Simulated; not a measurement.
All-electron atom: Fr79+ in [He] 2s2 2p4. All-electron calculation, Dirac Kohn-Sham, LDA (Slater exchange, Perdew-Wang correlation), spin-unpolarised, spherical densities, point nucleus; open shells fill j = l - 1/2 first. Program: a radial shooting solver on a logarithmic mesh with Libxc functionals.

Spin-orbit splittings of the eigenvalues, e(l+1/2) - e(l-1/2), with zeta = 2 splitting/(2l+1) and mean radii in bohr:

2p: occ. 4; splitting (eV) 3074; zeta (eV) 2049; <r> j=l-1/2 0.04883; <r> j=l+1/2 0.05786
3p: occ. 0; splitting (eV) 877.5; zeta (eV) 585.0; <r> j=l-1/2 0.1338; <r> j=l+1/2 0.1469

The run behind this needed 0.04 s (wall time) on one thread (processor not recorded).
